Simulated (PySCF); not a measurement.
Compounds:
1. `CC(C)O/C=C/F`, C$_{5}$H$_{9}$FO
2. `CC#C[Si](C)(C)C`, C$_{6}$H$_{12}$Si
3. SMILES C1CC1C1C[SiH2]C1, C$_{6}$H$_{12}$Si
4. `InChI=1S/C3HN3O/c4-1-3-5-2-6-7-3/h2H`
5. `FC/C=C/O[SiH3]`, C$_{3}$H$_{7}$FOSi
6. `InChI=1S/C6H7N/c7-5-1-2-6-3-4-6/h1-2,6H,3-4H2/b2-1-`

PySCF calculation with GIAO PBE0/pcSseg-1 shieldings and geometry: GFN2-xTB; non-relativistic, a single conformation, no solvent model, fast rotation and ring inversion assumed for equivalent nuclei.

Referencing at the same level of theory: 1H (31.72 ppm) and 13C (186.93 ppm) vs TMS. Shifts are as computed. Against solution values, carbons near 30 ppm lie about +3 ppm off and those near 130 ppm about +5 ppm (rms about the fit 2.1 ppm; single classes can miss by 10 ppm). Of 1328 compounds with measured shifts, 309 miss one by over three times the rms of a fit or turn the order of signals round; such compounds aren't used in these exercises. Signals without a measured value on file couldn't be tested in this way; 1H shifts scatter by 0.2 ppm about their fit, and single ones miss by 0.5 ppm.

Task: Which show a 1H signal between 4.5 and 6.5 ppm from a carbon-bound hydrogen?

Result: 5 (5.24, 5.11: hydrogen on a β carbon of an enol-ether or enamine type C=C, hydrogen on an allylic sp3 CH2 bonded to F); 6 (5.92, 5.28: hydrogen on an alkene CH).

Task: Which show a 1H signal between 3 and 4.5 ppm from a carbon-bound hydrogen?

Result: 1 (3.75: hydrogen on an sp3 CH bonded to O).

Task: Which give exactly 5 13C signals?

Result: 6 (δ 169.4, 121.6, 101.9, 19.7, 11.7).

Timing: 6 timed runs behind this (PBE0/pcSseg-1 NMR shielding; inputs of 8 to 19 atoms) took 9.8 to 34 s of wall time each (median 19 s), on one thread of various Arm Neoverse and Intel Xeon processors. The hosts were shared with other jobs, which can slow a run.
